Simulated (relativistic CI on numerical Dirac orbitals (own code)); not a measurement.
**Energy levels of Rg XLI**

Calculated at this level of theory: Dirac-Coulomb-Breit CI, orbitals from a KLI potential per configuration, model QED (radiative potential, 1s self-energy scaled to tabulated hydrogen-like ionisation energies up to Z = 110 and extrapolated), unscaled Slater integrals (own radial code, finite nucleus).

Configuration list (outside the closed core [Kr] 4d10 4f14): 5s2 5p6 5d3, 5s2 5p6 5d2 5f, 5s2 5p5 5d4, 5s2 5p6 5d2 5g, 5s2 5p6 5d2 6s, 5s2 5p5 5d3 5f, 5s 5p6 5d4, 5s2 5p6 5d 5f 6s, 5s2 5p6 5d2 6p, 5s2 5p5 5d3 5g, 5s 5p6 5d3 5f, 5s2 5p6 5d 5f 5g, 5s2 5p6 5d 6s 6p, 5s2 5p6 5d2 6d, 5s 5p6 5d3 5g, 5s2 5p6 5d2 7s, 5s2 5p6 5d2 6g, 5s 5p6 5d3 6s, 5s2 5p6 5d2 7d, 5s2 5p6 5d2 8s, 5s2 5p6 5d2 8d, 5s2 5p6 5d 5f2, 5s2 5p6 5f3, 5s2 5p6 5f2 5g, 5s2 5p6 5f2 6s, 5s2 5p5 5d 5f3, 5s2 5p6 5d 6s2, 5s2 5p6 5f 6s2, 5s2 5p6 5g 6s2, 5s2 5p5 5d 5f 6s2, 5s2 5p6 5d 6p2, 5s2 5p6 5f 6p2, 5s2 5p6 5g 6p2, 5s2 5p6 6s 6p2, 5s2 5p5 5d 5f 6p2. Double excitations out of closed p, d and f shells are left out; levels of such configurations are missing from the list, as are those of other unlisted configurations, and high levels can miss mixing partners. These lack a partner that the ground configuration has and come out too high: 5s2 5p6 5d2 6p, 5s2 5p5 5d3 5g, 5s 5p6 5d3 5f, 5s2 5p6 5d2 6d, 5s 5p6 5d3 5g.

The lowest level is 5s2 5p6 5d3 2D_3/2, with 41 % of that term; Hund's rules for 5s2 5p6 5d3 give 4F with J = 3/2, of which the calculation keeps J, while another term leads.

| No. | Configuration | Term | J | E (eV) | % | Next component (%) | Lifetime (s) |
| --- | --- | --- | --- | --- | --- | --- | --- |
| 1 | 5s2 5p6 5d3 | 2D | 3/2 | 0.000 | 41 | 40 4F |  |
| 2 | 5s2 5p6 5d3 | 4F | 5/2 | 35.164 | 79 | 18 2D | 2.00e-06 |
| 3 | 5s2 5p6 5d3 | 4P | 3/2 | 36.923 | 38 | 34 4F | 2.57e-06 |
| 4 | 5s2 5p6 5d3 | 2H | 9/2 | 38.686 | 49 | 40 2G |  |
| 5 | 5s2 5p6 5d3 | 2G | 7/2 | 38.800 | 50 | 27 4F | 5.86e-04 |
| 6 | 5s2 5p6 5d3 | 4P | 1/2 | 38.829 | 56 | 43 2P | 6.76e-06 |
| 7 | 5s2 5p6 5d3 | 2D | 5/2 | 46.792 | 49 | 25 4P | 2.48e-05 |
| 8 | 5s2 5p6 5d3 | 4F | 7/2 | 73.369 | 71 | 26 2G | 1.16e-06 |
| 9 | 5s2 5p6 5d3 | 4F | 9/2 | 75.172 | 48 | 39 2H | 1.96e-06 |
| 10 | 5s2 5p6 5d3 | 4P | 3/2 | 76.594 | 40 | 36 2D | 1.05e-06 |
| 11 | 5s2 5p6 5d3 | 2P | 1/2 | 77.595 | 56 | 44 4P | 1.54e-06 |
| 12 | 5s2 5p6 5d3 | 4P | 5/2 | 77.611 | 48 | 30 2D | 1.83e-06 |
| 13 | 5s2 5p6 5d3 | 2H | 11/2 | 78.309 | 99 | 1 5s2 5p5 5d3 5f 2H | 5.09e-06 |
| 14 | 5s2 5p6 5d3 | 2F | 7/2 | 81.043 | 74 | 23 2G | 3.98e-06 |
| 15 | 5s2 5p6 5d3 | 2D | 5/2 | 81.082 | 44 | 43 2F | 3.16e-06 |
| 16 | 5s2 5p6 5d3 | 2D | 3/2 | 88.212 | 84 | 12 2P | 2.18e-06 |
| 17 | 5s2 5p6 5d3 | 2G | 9/2 | 113.424 | 47 | 41 4F | 1.02e-06 |
| 18 | 5s2 5p6 5d3 | 2P | 3/2 | 117.711 | 45 | 37 2D | 9.72e-07 |
| 19 | 5s2 5p6 5d3 | 2D | 5/2 | 121.369 | 58 | 21 2F | 8.52e-07 |
| 20 | 5p5 5d4(3P) | 4P° | 3/2 | 165.720 | 20 | 19 4D° | 6.62e-11 |
| 21 | 5p5 5d4(3P) | 4D° | 5/2 | 197.912 | 27 | 24 6D° | 6.79e-11 |
| 22 | 5p5 5d4(5D) | 4P° | 1/2 | 201.226 | 27 | 24 2P° | 3.72e-11 |
| 23 | 5p5 5d4(3P) | 4D° | 7/2 | 201.569 | 24 | 22 2F° | 7.10e-11 |
| 24 | 5p5 5d4(3F) | 4F° | 9/2 | 201.783 | 28 | 21 4G° | 8.17e-11 |
| 25 | 5p5 5d4(3P) | 2D° | 3/2 | 201.825 | 26 | 22 4F° | 7.19e-11 |
| 26 | 5p5 5d4(3F) | 4G° | 11/2 | 203.994 | 31 | 29 2H° | 1.31e-10 |
| 27 | 5p5 5d4(1G) | 2G° | 7/2 | 204.526 | 23 | 20 2F° | 5.28e-11 |
| 28 | 5p5 5d4(1G) | 2F° | 5/2 | 206.358 | 23 | 23 4F° | 6.19e-11 |
| 29 | 5p5 5d4(3F) | 4D° | 3/2 | 207.804 | 22 | 18 4P° | 5.17e-11 |
| 30 | 5p5 5d4(3F) | 4D° | 5/2 | 209.011 | 24 | 18 4F° | 5.04e-11 |
| 31 | 5p5 5d4(3F) | 2G° | 9/2 | 210.499 | 32 | 21 4F° | 1.31e-10 |
| 32 | 5p5 5d4(3F) | 4F° | 7/2 | 211.473 | 24 | 24 2F° | 9.05e-11 |
| 33 | 5p5 5d4(1G) | 2F° | 5/2 | 214.758 | 32 | 29 4G° | 2.13e-12 |
| 34 | 5p5 5d4(1F) | 2D° | 3/2 | 218.762 | 32 | 25 4F° | 1.58e-12 |
| 35 | 5p5 5d4(5D) | 4D° | 1/2 | 218.870 | 33 | 28 2P° | 9.75e-13 |
| 36 | 5p5 5d4(5D) | 6D° | 7/2 | 234.115 | 31 | 17 6F° | 5.37e-11 |
| 37 | 5p5 5d4(5D) | 6D° | 9/2 | 234.755 | 28 | 15 4H° | 1.16e-10 |
| 38 | 5p5 5d4(5D) | 6D° | 3/2 | 236.239 | 22 | 19 2P° | 3.54e-11 |
| 39 | 5p5 5d4(5D) | 4P° | 1/2 | 236.649 | 33 | 28 4D° | 9.18e-11 |
| 40 | 5p5 5d4(3F) | 4G° | 11/2 | 237.317 | 33 | 23 4H° | 1.27e-10 |
| 41 | 5p5 5d4(5D) | 4F° | 5/2 | 238.133 | 24 | 23 6P° | 7.81e-11 |
| 42 | 5p5 5d4(3D) | 4D° | 7/2 | 238.454 | 28 | 18 4F° | 4.08e-11 |
| 43 | 5d2(3F) 5f | 4H° | 7/2 | 238.902 | 40 | 37 2G° | 1.89e-10 |
| 44 | 5p5 5d4(3F) | 4D° | 5/2 | 239.299 | 37 | 13 4F° | 2.84e-11 |
| 45 | 5d2(3F) 5f | 4I° | 9/2 | 239.506 | 51 | 30 2H° | 1.65e-10 |
| 46 | 5p5 5d4(3H) | 4I° | 13/2 | 239.543 | 45 | 44 4H° | 8.63e-11 |
| 47 | 5p5 5d4(3G) | 4G° | 11/2 | 240.446 | 30 | 26 2I° | 1.63e-10 |
| 48 | 5p5 5d4(3H) | 4H° | 9/2 | 240.463 | 26 | 21 2G° | 4.12e-11 |
| 49 | 5p5 5d4(3G) | 4F° | 7/2 | 240.590 | 27 | 23 4G° | 4.20e-11 |
| 50 | 5p5 5d4(3D) | 4P° | 3/2 | 240.643 | 27 | 22 4F° | 4.20e-11 |
| 51 | 5p5 5d4(3F) | 4F° | 5/2 | 241.204 | 21 | 20 2D° | 6.89e-11 |
| 52 | 5p5 5d4(1I) | 2K° | 15/2 | 241.279 | 53 | 46 4I° | 1.31e-03 |
| 53 | 5p5 5d4(1I) | 2H° | 9/2 | 241.723 | 27 | 26 4G° | 4.02e-11 |
| 54 | 5p5 5d4(3P) | 4D° | 7/2 | 242.421 | 23 | 20 2G° | 3.84e-11 |
| 55 | 5p5 5d4(1G) | 2H° | 11/2 | 242.704 | 48 | 17 4H° | 2.76e-11 |
| 56 | 5p5 5d4(1G) | 2G° | 9/2 | 243.326 | 33 | 26 4G° | 6.23e-11 |
| 57 | 5p5 5d4(1G) | 2F° | 5/2 | 243.769 | 39 | 19 4G° | 4.53e-11 |
| 58 | 5p5 5d4(1I) | 2I° | 13/2 | 244.920 | 55 | 29 4H° | 1.43e-10 |
| 59 | 5p5 5d4(3P) | 4D° | 7/2 | 245.374 | 27 | 18 2F° | 2.23e-11 |
| 60 | 5p5 5d4(3F) | 4F° | 3/2 | 245.537 | 33 | 29 2D° | 1.87e-11 |
| 61 | 5d2(1D) 5f | 2P° | 1/2 | 247.432 | 35 | 17 4D° | 6.25e-13 |
| 62 | 5p5 5d4(3F) | 4G° | 11/2 | 247.558 | 48 | 22 2H° | 8.69e-11 |
| 63 | 5p5 5d4(3D) | 2D° | 3/2 | 248.331 | 29 | 18 4F° | 2.04e-11 |
| 64 | 5d2(1S) 5f | 2F° | 5/2 | 249.198 | 17 | 16 4G° | 1.72e-11 |
| 65 | 5p5 5d4(3H) | 2H° | 9/2 | 249.474 | 26 | 20 4F° | 1.98e-11 |
| 66 | 5p5 5d4(1G) | 2F° | 5/2 | 249.569 | 16 | 15 5s2 5p6 5d2 5f 2F° | 3.54e-11 |
| 67 | 5p5 5d4(3F) | 4D° | 1/2 | 249.998 | 59 | 15 2P° | 2.25e-11 |
| 68 | 5p5 5d4(3F) | 4D° | 3/2 | 250.654 | 25 | 20 2P° | 2.86e-11 |
| 69 | 5p5 5d4(3P) | 2D° | 5/2 | 250.750 | 23 | 22 4P° | 6.30e-11 |
| 70 | 5p5 5d4(3P) | 4D° | 7/2 | 251.725 | 26 | 19 2F° | 2.11e-11 |

Energies count from the lowest computed level; ° marks odd parity; lifetimes are radiative, by E1, M1, E2, M2, E3 decay to levels of this space only; some are left blank where a channel outside the calculation adds to the decay or the decay crosses a small, uncertain gap. Percentages are summed over parent terms; the parents shown are those of the largest component, closed shells are left out there.

The mean weight of the leading LS term, summed over parents, in these 70 levels is 38 %, and that of the leading jj configuration (from the same eigenvectors) 93 %, so jj coupling describes them better and the LS labels are nominal.

At this charge energies of transitions that change n are usually good to better than 1 %, and those within a shell (Δn = 0) to a few per cent. Terms inside the open d or f shell come out 10 to 20 % too wide with unscaled integrals.

LS names give the leading component of a level, which can be under half, so a name can repeat, a term be missing and a line seem to break the LS rules.

Time and hardware: the run behind this took 15 s of wall time on one thread of Arm Neoverse V1. The host was shared with other jobs, which can slow a run.
